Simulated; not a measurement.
Series WF5X: PBE0-D4/def2-SVP single points on relaxed structures, gas phase. Core potentials for W, no spin–orbit coupling. Names give formal oxidation states. The structures are stationary points that may keep the symmetry of their start.

Q: Estimate the order by LUMO (eV), lowest first.
A. W(SH)F5 (HWSF5) (singlet)
B. W(OMe)F5 (CH3F5OW) (singlet)
C. W(OH)F5 (WOF5H) (singlet)

A: A (-4.88), C (-4.18), B (-3.95).

In full:

| species | atoms | state | geometry | HOMO (eV) | LUMO (eV) | gap (eV) | point group (within 0.1 Å) |
| --- | --- | --- | --- | --- | --- | --- | --- |
| W(SH)F5 (HWSF5) | 8 | singlet | PBE-D4/def2-SVP | -9.01 | -4.88 | 4.13 | Cs |
| W(OH)F5 (WOF5H) | 8 | singlet | B3LYP-D4/def2-SVP | -11.45 | -4.18 | 7.27 | – |
| W(OMe)F5 (CH3F5OW) | 11 | singlet | r2SCAN-D4/def2-SVP | -10.36 | -3.95 | 6.41 | – |

The gap (eV) runs from 4.13 (W(SH)F5) to 7.27 (W(OH)F5).

Run times: 9 of the runs behind this needed 1.6 to 42 s of wall time each (median 4.6 s), on 2 to 4 threads of AMD EPYC 7R13 or Arm Neoverse V2, plus one NVIDIA H100 GPU for one of the runs. Shared hosts and GPUs; development build.
